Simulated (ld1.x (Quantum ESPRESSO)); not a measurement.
## Pseudopotential generation for Te (Z = 52): TM, LDA (PZ), fully relativistic.

tellurium (Te), norm-conserving Troullier–Martins (Kleinman–Bylander form), made with ld1.x (Quantum ESPRESSO) 7.5 (LDA (PZ), fully relativistic). Core [Kr], reference 4d10 5s2 5p3.5 (charge +0.5). Waves: 5s (bound): rc 1.85 bohr; 5p (bound): rc 2.20 bohr; 4f channel at 0.15 Ry: rc 2.15 bohr; 4d (bound): rc 1.45 bohr. Local part: the d channel. Core correction: none.

Open shells are filled in proportion to 2j + 1 (rel_dist='average').

All-electron outer shells of the reference configuration (LDA (PZ), scalar-relativistic, ld1.x):

```csv
shell,level (eV),outermost node (bohr),outermost maximum (bohr)
4s,-168.35,0.38,0.70
4p,-118.55,0.38,0.74
4d,-46.04,0.36,0.81
5s,-19.41,0.91,1.77
5p,-9.87,1.00,2.11
```

Q: Does the generator finish with these settings?

A: Yes, a potential is produced.

Q: Estimate the cutoffs (Ry, on a coarse ladder) from which the occupation-weighted sum of valence levels, in a spherical-Bessel basis at the reference potential, stays within 10 and 1 mRy of its value at 400 Ry.

A: 100 Ry and 160 Ry.

Q: What does a ghost test show?

A: Ghost states, extra bound levels that the all-electron valence spectrum of the same l lacks: s at -212.9 eV, p3/2 at -78.1 eV, p1/2 at -68.6 eV. A true bound ghost makes a file unfit for plane-wave use.

Q: Which valence shell sets the plane-wave cutoff?

A: 4d: its level needs 100 Ry to come within 1 mRy, against 35 Ry for 5s.

Q: Tests: 4d10 5s2 5p4; 4d10 5s2 5p3; 4d10 5s2 5p2; 4d10 5s0 5p6; 4d9 5s2 5p5; 4d10 5s2 5p4.3; 4d9 5s2 5p4. Which has the largest error in its energy relative to the reference configuration, and how large is it?

A: 4d9 5s2 5p5, with -315 meV (all-electron minus pseudo) on +34.09 eV.

The calculation behind this needed 2.6 s (wall time) on one thread (processor not recorded).
